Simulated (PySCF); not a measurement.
PySCF input for Ga(H)(Cl)2(SH2) (Cl2GaH3S), SMILES S.[GaH]([Cl])[Cl] (of its parts, which are bonded in the computed structure), neutral, multiplicity 1, PBE-D3(BJ)/def2-SVP. Geometry optimised at PBE-D3(BJ)/def2-SVP. The structure was generated by enumeration; whether it is a known compound was not checked.

```python
import numpy as np
from pyscf import gto, scf, dft, df
from pyscf.hessian import thermo

mol = gto.M(
    atom='''
    Ga    0.60860267    0.33770001   -0.00000001
    H     2.17030864    0.32620108   -0.00000000
    Cl   -0.51231950    0.82405149    1.82255950
    Cl   -0.51231950    0.82405140   -1.82255954
    S    -0.10287092   -2.19353764    0.00000005
    H    -0.98609683   -1.85802414    0.98662528
    H    -0.98609683   -1.85802419   -0.98662518
    ''',
    basis='def2-SVP',
    charge=0,
    spin=0,
    max_memory=1600,
    verbose=3,
)
mf = dft.RKS(mol, xc='pbe').density_fit(auxbasis='def2-universal-jkfit')
mf.disp = 'd3bj'
mf.grids.level = 3
mf.conv_tol = 1e-11
mf.max_cycle = 100
mf.kernel()

# analytic Hessian; the response equations are solved on a coarser grid
h, args, fine = mf.Hessian(), (mf.mo_energy, mf.mo_coeff, mf.mo_occ), mf.grids
h.max_memory = max(150, 2.5e-5 * df.make_auxmol(mol, mf.with_df.auxbasis).nao * mol.nelec[0] * (mol.nelec[0] + mol.nao))  # MB; small integral blocks
h1ao = h.make_h1(mf.mo_coeff, mf.mo_occ)
mf.grids = dft.Grids(mol).set(level=1).build(with_non0tab=True)
mo1, mo_e1 = h.solve_mo1(*args, h1ao)
mf.grids = fine
hess = h.hess_elec(*args, mo1, mo_e1, h1ao) + h.hess_nuc()
if mf.do_disp():
    hess += h.get_dispersion()
for i in range(mol.natm):  # the analytic DFT Hessian lacks the response of the grid: restore translational invariance
    hess[i, i] -= hess[i].sum(axis=0)
hess = (hess + hess.transpose(1, 0, 3, 2)) / 2
vib = thermo.harmonic_analysis(mol, hess, imaginary_freq=False)
thermo.dump_normal_mode(mol, vib)
th = thermo.thermo(mf, vib['freq_au'][vib['freq_au'] > 0], 298.15, 101325)
thermo.dump_thermo(mol, th)
g0 = mf.nuc_grad_method().set(verbose=0).kernel()

# dipole derivatives [dipole axis, atom, xyz] from the same response
r, irp = mol.intor('int1e_r'), mol.intor('int1e_irp').reshape(3, 3, mol.nao, mol.nao)
sl, dm0, ok = mol.aoslice_by_atom(), np.array(mf.make_rdm1()), []
dmu = np.einsum('a,xt->xat', mol.atom_charges(), np.eye(3))
for a, (_, _, p0, p1) in enumerate(sl):
    dmu[:, a] += 2 * np.einsum('xtij,ij->xt', irp[:, :, :, p0:p1], dm0.reshape(-1, mol.nao, mol.nao).sum(0)[:, p0:p1])
    for u, c, occ, f in [(mo1, mf.mo_coeff, mf.mo_occ, 4)]:
        dmu[:, a] -= f * np.einsum('tui,xuv,vi->xt', u[a], r, c[:, occ > 0], optimize=True)
L = vib['norm_mode']
ir = 974.8801 * (np.einsum('xat,kat->kx', dmu, L) ** 2).sum(1)       # km/mol
apt = np.einsum('xax->a', dmu) / 3
print('mode   freq/cm-1   IR/(km/mol)')
for k, w in enumerate(vib['freq_wavenumber']):
    print(f'{k + 1:4d} {w:11.2f} {ir[k]:13.3f}')
print('max |gradient| / (hartree/bohr):', abs(g0).max())
print('APT charges:', apt.round(4))
```

It prints:

```
converged SCF energy = -3243.86458685725

WARN: DFTD3 does not support analytical Hessian, using finite difference


WARN: Mole.unit (angstrom) is changed to Bohr

Mode                                 0                   1                   2
Irrep
Freq [cm^-1]                       81.9051            114.8810            129.4373
Reduced mass [au]                   5.3027             12.0970             15.2199
Force const [Dyne/A]                0.0210              0.0941              0.1502
Char temp [K]                     117.8432            165.2881            186.2314
Normal mode                   x     y     z       x     y     z       x     y     z
       0  Ga                -0.00 -0.00 -0.04    0.01  0.04 -0.00    0.07 -0.01 -0.00
       1   H                -0.00 -0.00 -0.01    0.01  0.13 -0.00    0.06  0.03 -0.00
       2  Cl                -0.02 -0.07 -0.01    0.01 -0.08  0.04   -0.06 -0.01 -0.07
       3  Cl                 0.02  0.07 -0.01    0.01 -0.08 -0.04   -0.06 -0.01  0.07
       4   S                 0.00 -0.00  0.10   -0.05  0.07  0.00   -0.02  0.03  0.00
       5   H                 0.16  0.09  0.22   -0.02  0.14  0.00    0.01  0.14 -0.00
       6   H                -0.16 -0.09  0.22   -0.02  0.14 -0.00    0.02  0.14  0.00
Mode                                 3                   4                   5
Irrep
Freq [cm^-1]                      140.1694            175.7757            361.2070
Reduced mass [au]                   1.1665             22.8437              4.3629
Force const [Dyne/A]                0.0135              0.4158              0.3354
Char temp [K]                     201.6725            252.9020            519.6965
Normal mode                   x     y     z       x     y     z       x     y     z
       0  Ga                 0.00  0.00  0.01   -0.02 -0.07  0.00    0.04 -0.02 -0.00
       1   H                 0.00  0.00  0.03   -0.02 -0.02  0.00    0.04  0.13  0.00
       2  Cl                -0.01  0.02  0.00    0.00  0.01  0.01   -0.04  0.03  0.08
       3  Cl                 0.01 -0.02  0.00    0.00  0.01 -0.01   -0.04  0.03 -0.08
       4   S                -0.00  0.00 -0.05    0.05  0.13 -0.00    0.00 -0.04 -0.00
       5   H                 0.46 -0.19  0.42    0.03  0.09  0.00    0.11  0.29 -0.00
       6   H                -0.46  0.19  0.42    0.03  0.09 -0.00    0.11  0.29  0.00
Mode                                 6                   7                   8
Irrep
Freq [cm^-1]                      379.0888            407.1042            449.4413
Reduced mass [au]                   3.3723              1.4626              1.4623
Force const [Dyne/A]                0.2855              0.1428              0.1740
Char temp [K]                     545.4244            585.7323            646.6459
Normal mode                   x     y     z       x     y     z       x     y     z
       0  Ga                 0.00 -0.00  0.06    0.04 -0.00 -0.00   -0.00 -0.00 -0.05
       1   H                 0.00  0.00 -0.10    0.04 -0.26 -0.00   -0.00  0.00 -0.17
       2  Cl                 0.04 -0.03 -0.07   -0.03  0.00  0.04   -0.03  0.01  0.04
       3  Cl                -0.04  0.03 -0.07   -0.03  0.00 -0.04    0.03 -0.01  0.04
       4   S                 0.00 -0.00  0.02   -0.00  0.03  0.00    0.00 -0.00  0.02
       5   H                -0.10 -0.35  0.04   -0.19 -0.52  0.01   -0.20 -0.53  0.02
       6   H                 0.10  0.35  0.04   -0.19 -0.52 -0.01    0.20  0.53  0.02
Mode                                 9                  10                  11
Irrep
Freq [cm^-1]                      527.6717            588.8507           1138.5801
Reduced mass [au]                   1.0369              1.0359              1.0374
Force const [Dyne/A]                0.1701              0.2116              0.7923
Char temp [K]                     759.2020            847.2250           1638.1632
Normal mode                   x     y     z       x     y     z       x     y     z
       0  Ga                 0.00 -0.02 -0.00   -0.00 -0.00 -0.01   -0.00  0.00  0.00
       1   H                 0.01  0.93  0.00   -0.00 -0.00  0.96   -0.00 -0.01 -0.00
       2  Cl                 0.00  0.01 -0.00    0.01 -0.00 -0.00   -0.00  0.00 -0.00
       3  Cl                 0.00  0.01  0.00   -0.01  0.00 -0.00   -0.00  0.00  0.00
       4   S                -0.01  0.00  0.00    0.00 -0.00  0.01   -0.03  0.01 -0.00
       5   H                -0.08 -0.20  0.01   -0.05 -0.12 -0.00    0.47 -0.15  0.49
       6   H                -0.08 -0.20 -0.01    0.05  0.12 -0.00    0.47 -0.15 -0.49
Mode                                12                  13                  14
Irrep
Freq [cm^-1]                     1973.9211           2583.8213           2605.3735
Reduced mass [au]                   1.0217              1.0361              1.0397
Force const [Dyne/A]                2.3456              4.0755              4.1580
Char temp [K]                    2840.0330           3717.5435           3748.5524
Normal mode                   x     y     z       x     y     z       x     y     z
       0  Ga                -0.01  0.00  0.00    0.00  0.00  0.00   -0.00  0.00 -0.00
       1   H                 0.99 -0.01  0.00   -0.00 -0.00 -0.00   -0.00 -0.00  0.00
       2  Cl                -0.00 -0.00 -0.00    0.00 -0.00 -0.00   -0.00 -0.00  0.00
       3  Cl                -0.00 -0.00  0.00    0.00 -0.00  0.00    0.00  0.00  0.00
       4   S                -0.00 -0.00 -0.00    0.03 -0.01 -0.00    0.00 -0.00  0.03
       5   H                 0.00  0.00  0.00   -0.45  0.16  0.51    0.45 -0.16 -0.50
       6   H                 0.00  0.00 -0.00   -0.45  0.16 -0.51   -0.45  0.16 -0.50
temperature 298.1500 [K]
pressure 101325.00 [Pa]
Rotational constants [GHz] 1.88245 1.74992 1.11167
Symmetry number 1
Zero-point energy (ZPE) 0.02656 [Eh]   69725.707 [J/mol]
                           tot       elec      trans        rot        vib
Entropy [J/mol/K]       378.362      0.000    173.210    120.766     84.387
Cv [J/mol/K]            100.255      0.000     12.472     12.472     75.312
Cp [J/mol/K]            108.570      0.000     20.786     12.472     75.312
Internal energy [J/mol]                      3718.434   3718.434  82998.532
Internal energy [Eh]   -3243.83014  -3243.86459
Enthalpy [J/mol]                             6197.391   3718.434  82998.532
Enthalpy [Eh]          -3243.82920
Gibbs free energy [J/mol]                  -45445.086 -32287.969  57838.697
Gibbs free energy [Eh] -3243.87216
mode   freq/cm-1   IR/(km/mol)
   1       81.91         0.729
   2      114.88        11.168
   3      129.44        10.232
   4      140.17        15.423
   5      175.78        23.358
   6      361.21        19.214
   7      379.09        69.322
   8      407.10        33.534
   9      449.44         8.034
  10      527.67       131.583
  11      588.85        82.460
  12     1138.58         0.049
  13     1973.92       107.923
  14     2583.82        11.449
  15     2605.37        16.305
max |gradient| / (hartree/bohr): 7.640445493840774e-05
APT charges: [ 1.3797 -0.2955 -0.5647 -0.5647 -0.2198  0.1325  0.1325]
```

Self-consistency was reached.

Cost: roughly 70 core-seconds.
